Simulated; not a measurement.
C2H6BNOS can be A, `CC(=N)SBO`, or B, `OB/C=N/CS`.

Gas-phase electronic energies from the program, PBE0-D4/def2-TZVP geometries. CCSD(T)/CBS adds triple-zeta CCSD(T) − MP2 to the extrapolated MP2 energy (def2 sets, frozen cores). Functionals use def2-TZVPP. B3LYP here is the variant with VWN-RPA as its local correlation; programs differ in this. Each species was taken in one conformer, which may not be the lowest.

A:

```xyz
12

C     0.3001    1.2631    0.9197
C     0.2492    1.0367   -0.5523
N     0.4703    1.9792   -1.3598
S    -0.1303   -0.6021   -1.1844
B    -0.4116   -1.7107    0.2210
O    -0.7155   -3.0085   -0.0006
H    -0.6599    1.0309    1.3847
H     0.5480    2.3092    1.0926
H     1.0511    0.6240    1.3880
H     0.4028    1.6867   -2.3336
H    -0.3407   -1.3420    1.3505
H    -0.7634   -3.2664   -0.9259
```

B:

Z-matrix (Å, degrees):
```
C
N 1 1.435
S 1 1.812 2 111.2
H 1 1.091 2 108.9 3 -120.0
H 1 1.099 2 113.6 3 118.2
C 2 1.272 1 118.1 3 -112.9
H 3 1.343 1 95.9 2 -60.4
B 6 1.564 2 119.7 1 179.6
H 6 1.104 2 120.2 1 -0.3
O 8 1.352 6 116.9 2 178.8
H 8 1.198 6 121.4 2 -1.0
H 10 0.960 8 113.5 6 -180.0
```

**Question.** Which isomer does CCSD(T)/CBS put lower? Give the gap. (Estimate.)

**Answer.** The calculation gave: A, by 122.3 kJ/mol.

**Question.** Give E(B) − E(A) in kJ/mol with B3LYP-D4, CCSD/def2-TZVPP, MP2/def2-TZVPP, r2SCAN-D4, ωB97M-V, HF/def2-TZVPP, CCSD(T)/def2-TZVPP. (Estimate.)

**Answer.** Computed: B3LYP-D4 122.2, CCSD/def2-TZVPP 115.7, MP2/def2-TZVPP 128.2, r2SCAN-D4 137.2, ωB97M-V 122.2, HF/def2-TZVPP 105.4, CCSD(T)/def2-TZVPP 120.0. None reverses the order clearly.

Largest T1 diagnostic: 0.014.

The D4 term adds +4.7 kJ/mol with B3LYP and +2.3 kJ/mol with PBE0; it sums over pairs of atoms, weighted by their polarisabilities, and B3LYP, whose exchange is more repulsive, gets the larger term. In def2-TZVPP, CCSD(T) changes the Hartree–Fock value by +14.6 kJ/mol (the triples alone add +4.3 kJ/mol) and MP2 changes it by +22.8 kJ/mol.

Wall-clock times of runs on species here (12 atoms): PBE0-D4/def2-TZVPP single point (2 runs), 3.8 to 4 s each; r2SCAN-D4/def2-TZVPP single point (2 runs), 6 to 6.5 s each; B3LYP-D4/def2-TZVPP single point (2 runs), 6.5 s each; wB97M-V/def2-TZVPP single point (2 runs), 15 s each; PBE0-D4/def2-TZVP relaxation (2 runs), 38 to 48 s each; CCSD(T)/def2-TZVPP single point (2 runs), 5.2 to 5.9 min each. They ran on 4 threads of Arm Neoverse V1. The hosts were shared, and the program was a development build.
